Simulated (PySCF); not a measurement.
Correlation energy of Ra⁴⁸⁺ (radium, charge +48)

[Kr] 4d4, high-spin 5D determinant. Computed with PySCF 2.14 in an uncontracted even-tempered set (17 s from 6.1 bohr⁻², ratio 2.5; 12 p from 8 bohr⁻², ratio 2.5; 8 d from 8 bohr⁻², ratio 2.5; 4 f from 34 bohr⁻², ratio 2.7; 3 g from 51 bohr⁻², ratio 2.7), with no relativity, point nucleus. Frozen: [Ar] 3d10; 12 electrons correlated; the 34 highest virtual orbitals of each spin left out.

MP2 pair energies summed by pair of shells (mhartree):

```json
{"pair": "4p-4d", "energy": "-124.58", "share (%)": "41.2"}
{"pair": "4p-4p", "energy": "-109.62", "share (%)": "36.3"}
{"pair": "4s-4p", "energy": "-23.45", "share (%)": "7.8"}
{"pair": "4d-4d", "energy": "-22.75", "share (%)": "7.5"}
{"pair": "4s-4d", "energy": "-17.35", "share (%)": "5.7"}
{"pair": "4s-4s", "energy": "-4.57", "share (%)": "1.5"}
```

Total MP2 correlation energy: -302.31 mhartree.

At this charge a non-relativistic calculation is a model, useful for the Z dependence of the correlation energy.

Spin-orbit coupling is strong in this species, so the high-spin LS determinant is a model state.
